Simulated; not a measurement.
The numbers below are computed, except where a source is named.
Problem. These are the eigenvalues of the occupied orbitals of an atom or ion with whole-number occupations (hartree). Code: a radial shooting solver on a logarithmic mesh with Libxc functionals. Model: scalar-relativistic Kohn-Sham, LDA (Slater exchange, Perdew-Wang correlation), spin-unpolarised, spherical densities, finite nucleus; Fermi nuclear charge, rms radius of each element as measured or else 0.836 A^(1/3) + 0.57 fm.

| orbital | eigenvalue |
|---|---|
| 1s | -4975.676 |
| 2s | -953.8952 |
| 2p | -774.3127 |
| 3s | -245.8142 |
| 3p | -196.6839 |
| 3d | -157.9980 |
| 4s | -65.00742 |
| 4p | -48.99368 |
| 4d | -34.27784 |
| 4f | -19.19452 |
| 5s | -15.00272 |
| 5p | -9.88218 |
| 5d | -4.89453 |
| 6s | -2.31901 |
| 6p | -1.14268 |
| 5f | -0.40227 |
| 7s | -0.35436 |

Which element is it, and in what charge state? The configuration may be excited.

Solution. Z = 98, californium, charge +1: Cf+ in [Rn] 5f10 7s1. The list shows which subshells hold electrons but not how many an open one holds; the 1s level, -4975.7 hartree, gives Z - s = 99.8 by -(Z - s)^2/2, which with screening and relativity narrows Z to a few neighbours, and the depths of the outer levels then fix element, charge and occupations together.

Timing: the calculation behind this needed 0.17 s of wall time on one thread (processor not recorded).
